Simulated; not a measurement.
Values are calculated unless marked as measured or tabulated.
Task: These are the eigenvalues of the occupied orbitals of an atom or ion with whole-number occupations (hartree). Code: a radial shooting solver on a logarithmic mesh with Libxc functionals. Model: scalar-relativistic Kohn-Sham, LDA (Slater exchange, Perdew-Wang correlation), spin-polarised, spherical densities, finite nucleus; Fermi nuclear charge, rms radius of each element as measured or else 0.836 A^(1/3) + 0.57 fm.

1s down: -4975.406
1s up: -4975.406
2s up: -953.6235
2s down: -953.6219
2p up: -774.0409
2p down: -774.0394
3s up: -245.5523
3s down: -245.5341
3p up: -196.4223
3p down: -196.4034
3d up: -157.7346
3d down: -157.7189
4s up: -64.74327
4s down: -64.72964
4p up: -48.72902
4p down: -48.71633
4d up: -34.01378
4d down: -33.99976
4f up: -18.93323
4f down: -18.91394
5s up: -14.75950
5s down: -14.70173
5p up: -9.64479
5p down: -9.57377
5d up: -4.66081
5d down: -4.57954
6s up: -2.07813
6s down: -2.00061
6p up: -0.89941
6p down: -0.83526
5f up: -0.16723
5f down: -0.08659
6d up: -0.04514

Which element is it, and in what charge state? The configuration may be excited. Open shells, if any, are filled with parallel spins first.

Result: Z = 98, californium, charge 0: Cf in [Rn] 5f10 6d2. The list shows which subshells hold electrons but not how many an open one holds; the 1s level, -4975.4 hartree, gives Z - s = 99.8 by -(Z - s)^2/2, which with screening and relativity narrows Z to a few neighbours, and the depths of the outer levels then fix element, charge and occupations together.

Run time: the calculation behind this took 0.42 s on one thread (processor not recorded).
